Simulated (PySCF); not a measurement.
H₅O₄Si, charge +1, singlet, geometry from GFN2-xTB; PySCF with M062X/6-31G, ddCOSMO(n-hexane).

Input for PySCF:
```python
from pyscf import gto, scf, dft, solvent

mol = gto.Mole()
mol.atom = '''
    O     0.418740   -0.334219    1.575505
    Si    0.209308   -0.064383    0.028451
    O     0.069380   -1.250183   -1.021630
    O     0.881136    1.285613   -0.462660
    O    -1.571075    0.378977   -0.110937
    H     0.191441   -1.112023    2.082817
    H     0.762773   -1.733730   -1.464833
    H     1.576146    1.779287   -0.031398
    H    -1.823491    1.296245    0.067232
    H    -2.022620    0.030079   -0.894351
'''
mol.basis = '6-31g'
mol.charge = 1
mol.spin = 0
mol.verbose = 4
mol.build()

mf = dft.RKS(mol)
mf.xc = 'm062x'
mf = mf.ddCOSMO()
mf.with_solvent.eps = 1.8819
mf.kernel()
```

Q: Write the output that PySCF gives for this input, abridged.

A: 
```
PySCF version 2.14.0

[INPUT] verbose = 4
[INPUT] num. atoms = 10
[INPUT] num. electrons = 50
[INPUT] charge = 1
[INPUT] spin (= nelec alpha-beta = 2S) = 0
[INPUT] symmetry False subgroup None
[INPUT] Mole.unit = angstrom
[INPUT] Symbol           X                Y                Z      unit          X                Y                Z       unit  Magmom
[INPUT]  1 O      0.418740000000  -0.334219000000   1.575505000000 AA    0.791303917400  -0.631582375626   2.977272957883 Bohr   0.0
[INPUT]  2 Si     0.209308000000  -0.064383000000   0.028451000000 AA    0.395534795680  -0.121666237078   0.053764597970 Bohr   0.0
[INPUT]  3 O      0.069380000000  -1.250183000000  -1.021630000000 AA    0.131109198522  -2.362503475587  -1.930600900639 Bohr   0.0
[INPUT]  4 O      0.881136000000   1.285613000000  -0.462660000000 AA    1.665105718495   2.429456472180  -0.874300688791 Bohr   0.0
[INPUT]  5 O     -1.571075000000   0.378977000000  -0.110937000000 AA   -2.968901471151   0.716162737509  -0.209640547081 Bohr   0.0
[INPUT]  6 H      0.191441000000  -1.112023000000   2.082817000000 AA    0.361771059013  -2.101418914217   3.935953697588 Bohr   0.0
[INPUT]  7 H      0.762773000000  -1.733730000000  -1.464833000000 AA    1.441432065213  -3.276274873942  -2.768133188225 Bohr   0.0
[INPUT]  8 H      1.576146000000   1.779287000000  -0.031398000000 AA    2.978484272329   3.362365126999  -0.059333620859 Bohr   0.0
[INPUT]  9 H     -1.823491000000   1.296245000000   0.067232000000 AA   -3.445898580609   2.449548040337   0.127050066807 Bohr   0.0
[INPUT] 10 H     -2.022620000000   0.030079000000  -0.894351000000 AA   -3.822197854068   0.056841072101  -1.690078449231 Bohr   0.0

nuclear repulsion = 280.081006138539
number of shells = 37
number of NR pGTOs = 154
number of NR cGTOs = 59
basis = 6-31g
ecp = {}

******** <class 'pyscf.solvent._attach_solvent.ddCOSMORKS'> ********
method = ddCOSMORKS
initial guess = minao
damping factor = 0
level_shift factor = 0
DIIS = <class 'pyscf.scf.diis.CDIIS'>
diis_start_cycle = 1
diis_space = 8
diis_damp = 0
SCF conv_tol = 1e-09
SCF conv_tol_grad = None
SCF max_cycles = 50
direct_scf = True
direct_scf_tol = 1e-13
XC library pyscf.dft.libxc version 7.1.2
    S. Lehtola, C. Steigemann, M. J. T. Oliveira, and M. A. L. Marques,  SoftwareX 7, 1–5 (2018)
XC functionals = m062x
    Y. Zhao and D. G. Truhlar,  Theor. Chem. Acc. 120, 215 (2008)
    Y. Zhao and D. G. Truhlar,  Theor. Chem. Acc. 120, 215 (2008)
radial grids:
    Treutler-Ahlrichs [JCP 102, 346 (1995); DOI:10.1063/1.469408] (M4) radial grids

becke partition: Becke, JCP 88, 2547 (1988); DOI:10.1063/1.454033
pruning grids: <function nwchem_prune>
grids dens level: 3
symmetrized grids: False
atomic radii adjust function: <function treutler_atomic_radii_adjust>
small_rho_cutoff = 0
******** <class 'pyscf.solvent.ddcosmo.ddCOSMO'> ********
lebedev_order = 17 (110 grids per sphere)
lmax = 6
eta = 0.1
eps = 1.8819
frozen = False
equilibrium_solvation = False
radial grids:
    Treutler-Ahlrichs [JCP 102, 346 (1995); DOI:10.1063/1.469408] (M4) radial grids

becke partition: Becke, JCP 88, 2547 (1988); DOI:10.1063/1.454033
pruning grids: <function nwchem_prune>
grids dens level: 3
symmetrized grids: False
atomic radii adjust function: <function treutler_atomic_radii_adjust>
Set gradient conv threshold to 3.16228e-05
Initial guess from minao.
tot grids = 124552
tot grids = 124548
ddCOSMO E_diel = -0.00014462665296682
Solvent Energy = -0.00014462665296682
init E= -594.130562411585
  HOMO = -0.458175714944973  LUMO = -0.0359088506164753  gap/eV = 11.49047
ddCOSMO E_diel = -0.0514377845024982
Solvent Energy = -0.0514377845024982
cycle= 1 E= -592.840539649174  delta_E= 1.29  |g|= 0.893  |ddm|= 2.85
  HOMO = -0.425702465701499  LUMO = -0.0572200276653045  gap/eV = 10.02692
ddCOSMO E_diel = -0.0464520011338548
Solvent Energy = -0.0464520011338548
cycle= 2 E= -592.848143217464  delta_E= -0.0076  |g|= 0.925  |ddm|= 1.35
  HOMO = -0.538064893939098  LUMO = -0.0790019774195685  gap/eV = 12.49174
ddCOSMO E_diel = -0.048360346572026
Solvent Energy = -0.048360346572026
cycle= 3 E= -593.001767095646  delta_E= -0.154  |g|= 0.0408  |ddm|= 0.63
  HOMO = -0.530190921792745  LUMO = -0.0737608706970299  gap/eV = 12.42009
ddCOSMO E_diel = -0.0482916483517874
Solvent Energy = -0.0482916483517874
cycle= 4 E= -593.001973164311  delta_E= -0.000206  |g|= 0.0272  |ddm|= 0.0411
  HOMO = -0.530440454653281  LUMO = -0.0729990554302997  gap/eV = 12.44761
ddCOSMO E_diel = -0.0483021747620071
Solvent Energy = -0.0483021747620071
cycle= 5 E= -593.0021020969  delta_E= -0.000129  |g|= 0.00204  |ddm|= 0.0161
  HOMO = -0.530627651634152  LUMO = -0.0732157712875221  gap/eV = 12.44681
ddCOSMO E_diel = -0.0482984388791073
Solvent Energy = -0.0482984388791073
cycle= 6 E= -593.002103185165  delta_E= -1.09e-06  |g|= 0.00053  |ddm|= 0.00297
  HOMO = -0.53057960912496  LUMO = -0.0731827451749569  gap/eV = 12.44640
ddCOSMO E_diel = -0.0482997056841568
Solvent Energy = -0.0482997056841568
cycle= 7 E= -593.002103239186  delta_E= -5.4e-08  |g|= 0.000342  |ddm|= 0.000742
  HOMO = -0.530574318664145  LUMO = -0.0731756610778724  gap/eV = 12.44645
ddCOSMO E_diel = -0.0482997756687025
Solvent Energy = -0.0482997756687025
cycle= 8 E= -593.002103262026  delta_E= -2.28e-08  |g|= 3.16e-05  |ddm|= 0.000265
  HOMO = -0.53057671866863  LUMO = -0.0731780263060358  gap/eV = 12.44645
ddCOSMO E_diel = -0.0482997885915726
Solvent Energy = -0.0482997885915726
cycle= 9 E= -593.002103262582  delta_E= -5.56e-10  |g|= 5.21e-06  |ddm|= 7.5e-05
  HOMO = -0.530576238785977  LUMO = -0.0731776789956169  gap/eV = 12.44645
ddCOSMO E_diel = -0.0482997967647375
Solvent Energy = -0.0482997967647375
Extra cycle  E= -593.002103262586  delta_E= -4.32e-12  |g|= 5.09e-06  |ddm|= 9.79e-06
converged SCF energy = -593.002103262586
```
